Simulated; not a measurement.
The numbers below are computed, except where a source is named.
The actinium ion Ac3+, 86 electrons, occupied as [Hg] 6p5.75 6d0.25 (fractional occupations, a model configuration). Code: a radial shooting solver on a logarithmic mesh with Libxc functionals. Model: scalar-relativistic Kohn-Sham, Wu-Cohen GGA, spin-polarised, spherical densities, finite nucleus; open shells are filled with parallel spins first (spin-orbit coupling, left out, can overturn this in heavy ions); Fermi nuclear charge, rms radius 5.6697 fm.

Normalised radial functions P(r) = r R(r), r in bohr:

```
   r/bohr * 6s down, o 6d down (the largest magnitude, 0.956, reaches the edge; | marks zero, & curves that meet)
0.0006572                             o*
0.0008907                             o *
 0.001217                             o *
 0.001649                             o *
 0.002235                             o  *
 0.003053                             o  *
 0.004138                             o  *
 0.005608                             o  *
 0.007601                             o  *
  0.01038                             o *
  0.01407                             o*
  0.01907                            *o
  0.02606                         *   |o
  0.03531                        *    |o
  0.04786                         *   | o
  0.06486                             *   o
  0.08861                             |   o*
   0.1201                             |  o   *
   0.1628                             o *
   0.2223                     *   o   |
   0.3013                    *  o     |
   0.4084                           o |   *
   0.5535                             |     o        *
   0.7562                             |      *  o
    1.025              *              |   o
    1.389  *                   o      |
    1.897       *    o                |
    2.572          o        *         |
    3.485               o           * |
    4.723                       o     *
    6.453                            o*
    8.745                             &
```

6s down: eigenvalue -62.632 eV, 5 radial nodes at r = 0.0163, 0.0666, 0.171, 0.379, 0.835 bohr, <r> = 1.58 bohr, 90 % of the charge inside 2.24 bohr. 6d down (empty): eigenvalue -21.009 eV, 3 radial nodes at r = 0.162, 0.439, 1.16 bohr, <r> = 2.70 bohr, 90 % of the charge inside 3.94 bohr.

Time and hardware: the calculation behind this took 0.34 s of wall time on one thread (processor not recorded).
